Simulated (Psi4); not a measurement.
Here is a job for Psi4.
```
memory 2 GB

molecule mol {
0 2
  C     1.411992    0.003199   -0.335534
  S    -0.012534   -0.279915    0.552163
  C    -1.256345    0.399249   -0.588615
  H     2.315920   -0.359744    0.109189
  H     1.446097    0.845052   -0.998910
  H    -1.063845    1.457160   -0.740541
  H    -1.203270   -0.136655   -1.531408
  H    -2.228242    0.258143   -0.128046
}

set basis def2-sv(p)
set reference uks

energy('scan')
print_variables()
```

Problem. What <S^2> does SCAN/def2-SV(P) in Psi4 1.11 give?

Solution. 0.756

Problem. Give the dipole moment at the level SCAN/def2-SV(P).

Solution. 1.42 D

Problem. Predict the number of basis functions from SCAN/def2-SV(P).

Solution. 56

These values belong to the state on which the SCF converged, which isn't shown to be the lowest.

Problem. Roughly what does it cost on one core?

Solution. roughly 29 core-seconds.
